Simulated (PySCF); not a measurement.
**Cm⁶⁵⁺: fine-structure interval**

Cm⁶⁵⁺ [Ar] 3d10 4s2 4p1 [4p1/2^1, M_J = 1/2] → Cm⁶⁵⁺ [Ar] 3d10 4s2 4p1 [4p3/2^1, M_J = 3/2], as a difference of total energies. Computed with PySCF 2.14 in an even-tempered Gaussian basis (15 s from 12 bohr⁻², ratio 2.8; 14 p from 16 bohr⁻², ratio 2.8; 8 d from 29 bohr⁻², ratio 2.8; 4 f from 64 bohr⁻², ratio 3), with the two-component X2C-1e Hamiltonian. Correlated levels: [Ne] frozen; the 76 highest virtual spinors dropped. "Screened" scales the spin-orbit matrix elements by Boettger's factors to mimic the two-electron term; Breit and QED terms are absent.

| method | fine-structure interval (cm⁻¹) |
| --- | --- |
| GHF (screened spin-orbit) | 3186100 |
| GMP2 (screened spin-orbit) | 3182000 |
| GHF (bare spin-orbit) | 3269200 |
